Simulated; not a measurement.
The same redistribution along the group B, Al, Ga, In.

Isolated molecules relaxed with PBE0-D4/def2-TZVP; ΔE leaves out vibrations. CBS: MP2 limit from def2 TZ/QZ plus the TZ coupled-cluster correction, frozen cores. def2 core potentials past Kr. For Ga, Sn outer-core shells are correlated without core-valence functions, which leaves a few kJ/mol of doubt a bond. Scalar relativity is left out up to krypton. One conformer a species, not always the lowest.

Problem. Order these by ΔE at CCSD(T)/CBS, lowest first. (Estimate.)
A. `[CH3][GaH][Cl]` + `O=C=[N][Sn]([F])([F])[F]` → `O=C=[N][GaH][Cl]` + `[CH3][Sn]([F])([F])[F]`
B. `CBCl` + `O=C=[N][Sn]([F])([F])[F]` → `O=C=NBCl` + `[CH3][Sn]([F])([F])[F]`
C. `[CH3][AlH][Cl]` + `O=C=[N][Sn]([F])([F])[F]` → `O=C=[N][AlH][Cl]` + `[CH3][Sn]([F])([F])[F]`

Solution. C (-128.4 kJ/mol), B (-81.0 kJ/mol), A (-72.5 kJ/mol).

Largest T1 diagnostic: 0.016, for `O=C=[N][Sn]([F])([F])[F]`.

Wall-clock times of runs on species here (6 to 8 atoms): PBE0-D4/def2-TZVP relaxation (8 runs), 8 to 51 s each; PBE0-D4/def2-TZVP vibrational analysis (8 runs), 47 s to 2.2 min each. They ran on 2 to 4 threads of Arm Neoverse V2 (where recorded). Some hosts were shared, and the program was a development build.
